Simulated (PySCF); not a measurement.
**Br, SMILES `[Br]` (charge 0, multiplicity 2)**

Computed with PBE-D3(BJ)/def2-TZVP (PySCF 2.14.0).

```json
{
  "highest_occupied_spin_orbital": "-7.43 eV",
  "dipole_moment": "0.00 D",
  "total_energy": "-2573.7208 Ha",
  "cost": "about 5 core-seconds (a rough figure)"
}
```

```xyz
1

Br     0.0000     0.0000     0.0000
```
Charge 0, spin multiplicity 2.
